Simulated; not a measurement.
CH3BNSi, SMILES `N#C[B-][SiH3]` (lower triplet) (charge -1, multiplicity 3). This triplet lies 0.55 eV below the relaxed singlet at the level frozen-core SC-NEVPT2@CASSCF(2e,2o)/aug-cc-pVTZ.

Cartesian coordinates (Å):
```xyz
7

N      3.2979    -0.5915     0.3310
C      2.1536    -0.3343     0.4534
B      0.7435    -0.0026     0.6563
Si    -1.0777     0.1812     0.0889
H     -1.7700    -1.0761    -0.3870
H     -2.0068     0.6786     1.1647
H     -1.3405     1.1446    -1.0462
```
Charge -1, spin multiplicity 3.

**Question.** Give the natural occupations of the active orbitals, the CASSCF energy and the corrected energy for the program with frozen-core SC-NEVPT2@CASSCF(6e,6o)/aug-cc-pVTZ // PBE0-D3(BJ)/def2-TZVPD.

**Answer.** 
The natural occupations is 1.94, 1.94, 1.00, 1.00, 0.06, 0.06 and the CASSCF energy is -407.7709 Ha. The corrected energy comes out as -408.2483 Ha.
